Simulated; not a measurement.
Values are calculated unless marked as measured or tabulated.
Er III, configuration [Kr] 4d10 4f12 5s1.75 5p6 5d0.25 (fractional occupations, a model configuration). Code: a radial shooting solver on a logarithmic mesh with Libxc functionals. Model: scalar-relativistic Kohn-Sham, exchange-only LDA, spin-polarised, spherical densities, point nucleus; open shells are filled with parallel spins first (spin-orbit coupling, left out, can overturn this in heavy ions).

Unscreened Slater integrals over Kohn-Sham orbitals (hartree). They are taken over the spin-up orbitals. Empty in this configuration: 6s.

integral      value
F0(5d,5d)   0.37302
F2(5d,5d)   0.18954
F4(5d,5d)   0.12302
F0(5d,4f)   0.48511
F2(5d,4f)   0.11013
F4(5d,4f)  0.052830
G1(5d,4f)  0.058099
G3(5d,4f)  0.043494
G5(5d,4f)  0.032245
F0(5d,5p)   0.44835
F2(5d,5p)   0.20176
G1(5d,5p)   0.22826
G3(5d,5p)   0.13894
F0(5d,5s)   0.46456
G2(5d,5s)   0.13430
F0(5d,6s)   0.30499
G2(5d,6s)   0.10472
F0(4f,4f)    1.1652
F2(4f,4f)   0.53816
F4(4f,4f)   0.33475
F6(4f,4f)   0.24003
F0(4f,5p)   0.73037
F2(4f,5p)   0.24804
G2(4f,5p)   0.13467
G4(4f,5p)   0.10198
F0(4f,5s)   0.83200
G3(4f,5s)   0.15838
F0(4f,6s)   0.35409
G3(4f,6s)  0.014737
F0(5p,5p)   0.60931
F2(5p,5p)   0.32637
F0(5p,5s)   0.65716
G1(5p,5s)   0.43495
F0(5p,6s)   0.33572
G1(5p,6s)  0.029650
F0(5s,5s)   0.72142
F0(5s,6s)   0.34214
G0(5s,6s)  0.015613
F0(6s,6s)   0.27242

Derived for the open shells (J is the average intra-shell exchange parameter used in DFT+U). 4f: F4/F2 = 0.622, F6/F2 = 0.446, J = (286 F2 + 195 F4 + 250 F6)/6435 = 0.04339 hartree. 5d: Racah B = F2/49 - 5 F4/441 = 0.002473 hartree, C = 35 F4/441 = 0.009763 hartree, C/B = 3.95, F4/F2 = 0.649, J = (F2 + F4)/14 = 0.02233 hartree.

Time and hardware: the calculation behind this took 0.42 s (wall time) on one thread of Arm Neoverse N1. The host was shared, so the time is rough.
